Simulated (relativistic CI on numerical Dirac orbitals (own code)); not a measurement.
What each ingredient does to the levels of Pa79+

Base calculation: Dirac-Coulomb-Breit CI, orbitals from a KLI potential per configuration, model QED (radiative potential, 1s self-energy scaled to tabulated hydrogen-like ionisation energies), unscaled Slater integrals.

Configurations in the expansion (outside the closed core [Ne]): 3s2, 3s 3p, 3p2, 3s 3d, 3d2, 3p 3d, 3p 4s, 3d 4s, 3s 4s, 3s 4p, 3s 4d, 3s 4f, 3s 5s, 3s 5p, 4s2, 3s 5d, 3s 5f, 3s 5g, 3s 6s, 3s 6p, 3s 6d. Levels of other configurations are missing.

Variants: (1) QED terms removed. Shifts of the energy above 3s2 1S_0, in eV, for the lowest level and the first level of each name with at least 55 % of one term (blank where a level changes its place among those of its configuration and J or its character, or is not in the variant):

| Level | Base | Δ(1) |
| --- | --- | --- |
| 3s2 1S_0 | 0.00 | 0.00 |
| 3s 3p 3P°_0 | 198.28 | +9.79 |
| 3s 3p 3P°_1 | 220.03 | +9.81 |
| 3p2 3P_0 | 470.03 | +19.61 |
| 3s 3p 3P°_2 | 1208.43 | +9.41 |
| 3s 3p 1P°_1 | 1257.24 | +9.46 |
| 3p2 3P_1 | 1460.56 | +19.32 |
| 3s 3d 3D_1 | 1485.91 | +11.83 |
| 3p 3d 3F°_2 | 1697.85 | +21.74 |
| 3s 3d 3D_3 | 1701.14 | +11.30 |
| 3s 3d 1D_2 | 1723.14 | +11.46 |
| 3p2 3P_2 | 2479.12 | +18.97 |
| 3p2 1S_0 | 2505.10 | +18.98 |
| 3p 3d 3P°_0 | 2740.41 | +21.37 |
| 3p 3d 3P°_1 | 2740.65 | +21.37 |
| 3p 3d 3F°_4 | 2927.35 | +20.88 |
| 3p 3d 3D°_3 | 2965.30 | +20.88 |
| 3p 3d 1P°_1 | 2982.46 | +20.87 |
| 3d2 3F_2 | 2990.59 | +23.76 |
| 3d2 3P_0 | 3026.73 | +23.75 |
| 3d2 3F_3 | 3200.27 | +23.27 |
| 3d2 1G_4 | 3219.24 | +23.27 |

At this charge energies of transitions that change n are usually good to better than 1 %, and those within a shell (Δn = 0) to a few per cent.

Ionisation energy from the two ground configurations alone: base 11659.6 eV; QED terms removed 11671.3 eV. The NIST ASD value (theoretical) is 11660 eV.

LS names give the leading component of a level, which can be under half, so a name can repeat, a term be missing and a line seem to break the LS rules.

Timing: of two timed runs behind this, the shorter needed 0.47 s of wall time and the longer 1.3 s, on one thread (processor not recorded).
